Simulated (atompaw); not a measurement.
**PBE PAW (atompaw) dataset for Po (Z = 84), scalar-relativistic all-electron reference.**

polonium, PAW, made with atompaw 4.2.0.5 (PBE, scalar-relativistic). Core [Kr] 4d10 4f14, reference 5s2 5p6 5d10 6s2 6p3 (charge +1). Waves: 5s (bound): rc 1.35 bohr; 6s (bound): rc 1.35 bohr; 5p (bound): rc 1.35 bohr; 6p (bound): rc 1.35 bohr; 5d (bound): rc 1.35 bohr; 5d channel at 1.99 Ry: rc 1.30 bohr. Local part: bessel scheme, radius 1.30 bohr. Core correction: smooth core density matched at 1.25 bohr. Augmentation charge: besselshape compensation charge, radius 1.05 bohr; PAW radius 1.35 bohr; waves and projectors: custom rrkj gramschmidtortho.

* Cutoffs needed: 90 Ry and 160 Ry (the cutoffs (Ry, on a coarse ladder) from which the occupation-weighted sum of valence levels, in a spherical-Bessel basis at the reference potential, stays within 10 and 1 mRy of its value at 400 Ry)
* Ghost test: no extra level below or beside the all-electron valence levels (s, p, d, f tested) (spherical-Bessel basis up to 400 Ry, 20 bohr box)
* Lowest eigenvalue of the overlap operator: 0.11 (s channel)
* Overlap eigenvalues printed by atompaw (projector basis): 0.0406, 0.0816, 0.282, 0.758, 1.78, 16.9
* Warning: the pseudo core plus compensation charge is negative at some radii, so no UPF file was written
* Share of each valence orbital outside the PAW sphere: 5s 3 %, 6s 87 %, 5p 9 %, 6p 95 %, 5d 29 %

Time and hardware: the atompaw run behind this took 8.6 s on one thread (processor not recorded).
